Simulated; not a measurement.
Calculated with an electronic-structure code (gas phase, PBE0-D4/def2-TZVP geometries, no zero-point term in ΔE). CCSD(T)/CBS is the MP2 limit (def2-TZVPP, def2-QZVPP) plus CCSD(T) − MP2 in def2-TZVPP, frozen cores. This one scheme is used for every species. DFT in def2-TZVPP. B3LYP here is the variant with VWN-RPA as its local correlation; programs differ in this. HSE06 is defined as in plane-wave codes. def2 core potentials past Kr. For Sb outer-core shells are correlated without core-valence functions, which leaves a few kJ/mol of doubt a bond. One conformer a species, not always the lowest.

`[SiH3]C[SiH2][SbH2]` + NH₃ → `N[SiH2]C[SiH3]` + `[SbH3]`  (cleavage of the Si–Sb bond)

| level | ΔE (kcal/mol) | difference from CCSD(T)/CBS |
| --- | --- | --- |
| B3LYP-D4 | -2.8 | -1.2 |
| HSE06-D4 | -0.6 | 1.0 |
| BHLYP-D4 | -3.6 | -2.0 |
| ωB97X-V | -3.9 | -2.3 |
| PBE | -1.3 | 0.3 |
| r2SCAN | -3.2 | -1.6 |
| LC-ωPBE | -4.3 | -2.7 |
| CCSD/def2-SVP | -3.7 | -2.1 |
| SCS-MP2/def2-QZVPP | -3.1 | -1.5 |
| MP2/CBS(def2) | -0.5 | 1.1 |
| CCSD(T)/CBS | -1.6 | 0 |

Largest T1 diagnostic among the species: 0.014.

From BLYP to BHLYP (50 % exact exchange), in def2-TZVPP and without D4, ΔE moves by −1.7 kcal/mol. In def2-TZVPP, CCSD(T) changes the Hartree–Fock value by +5.0 kcal/mol (the triples alone add +0.9 kcal/mol) and MP2 changes it by +6.1 kcal/mol. At CCSD(T), def2-SVP lies −1.6 kcal/mol from the extrapolated value and def2-TZVPP −1.8 kcal/mol.

CCSD(T)/CBS has its own doubt, a few kJ/mol and more with outer-core shells, so smaller differences from it don't rank the levels.

Wall times of runs on species here (4 to 13 atoms): PBE0-D4/def2-TZVPP single point (4 runs), 0.35 to 6 s each; B3LYP-D4/def2-TZVPP single point (4 runs), 0.5 to 9 s each; PBE0-D4/def2-TZVP relaxation (4 runs), 1.9 to 61 s each; PBE0-D4/def2-TZVP vibrational analysis (4 runs), 3.5 s to 4.7 min each. They ran on 2 to 4 threads of various AMD EPYC and Arm Neoverse processors (where recorded). Some hosts were shared, and the program was a development build.
